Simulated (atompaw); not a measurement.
Cutoff test, radium, PAW (atompaw)

```
Element                 : Ra (Z = 88)
Generator               : atompaw 4.2.0.5
Type                    : PAW
Functional              : PBE
Relativity              : scalar-relativistic
Frozen core             : [Xe] 4f14 5d10 6s2
Valence charge          : 8
Reference configuration : 6p6 6d0 7s2 7p0
Partial waves           : 7s (bound): rc 3.00 bohr; 7s channel at 1.25 Ry: rc 3.00 bohr; 6p (bound): rc 2.70 bohr; 7p (bound, empty): rc 3.00 bohr; 6d (bound, empty): rc 3.00 bohr; 6d channel at 1.1 Ry: rc 3.00 bohr
Local potential         : troulliermartins scheme with l = 3 at 1 Ry, radius 2.10 bohr
Core correction         : smooth core density matched at 2.55 bohr
Augmentation charge     : sinc compensation charge, radius 2.85 bohr; PAW radius 3.00 bohr; waves and projectors: custom polynom vanderbiltortho
```

The pseudo-atom Hamiltonian at the reference potential is diagonalised in spherical Bessel functions j_l(qr) that vanish at 20 bohr, with q² up to the cutoff. All-electron valence levels (Ry): 7s -0.2412, 6p -1.2186, 7p -0.0741, 6d -0.0964.

Q: How do the lowest levels (Ry) of each channel move with the cutoff, and are there ghosts?

A:

| cutoff (Ry) | s #1 | s #2 | s #3 | p #1 | p #2 | p #3 | d #1 | f #1 | f #2 | Σ f·Δε (mRy) |
| --- | --- | --- | --- | --- | --- | --- | --- | --- | --- | --- |
| 8 | -2.7147 | -0.2411 | 0.0019 | -1.2168 | -0.0739 | 0.0527 | -0.0963 | 0.0831 | 0.1857 | 10.6 |
| 10 | -2.7157 | -0.2411 | 0.0018 | -1.2183 | -0.0739 | 0.0527 | -0.0964 | 0.0830 | 0.1853 | 1.6 |
| 12 | -2.7166 | -0.2412 | 0.0018 | -1.2183 | -0.0740 | 0.0527 | -0.0964 | 0.0830 | 0.1850 | 1.4 |
| 15 | -2.7181 | -0.2412 | 0.0018 | -1.2185 | -0.0740 | 0.0527 | -0.0964 | 0.0829 | 0.1844 | 0.5 |
| 18 | -2.7232 | -0.2412 | 0.0018 | -1.2185 | -0.0740 | 0.0527 | -0.0964 | 0.0829 | 0.1839 | 0.1 |
| 21 | -2.7347 | -1.4719 | -0.2412 | -1.2186 | -0.0740 | 0.0527 | -0.0964 | 0.0828 | 0.1833 | 0.0 |
| 400 | -6.5232 | -2.7131 | -0.2412 | -1.2288 | -1.2186 | -0.0740 | -0.0964 | 0.0820 | 0.1712 | 0.0 |

Result: ghost states, extra bound levels that the all-electron valence spectrum of the same l lacks: s at -88.8 eV, s at -36.9 eV, p at -16.7 eV (a true bound ghost makes a file unfit for plane-wave use); 10 mRy is reached at 10 Ry and 1 mRy at 15 Ry.

The atompaw run behind this took 13 s of wall time on one thread (processor not recorded).
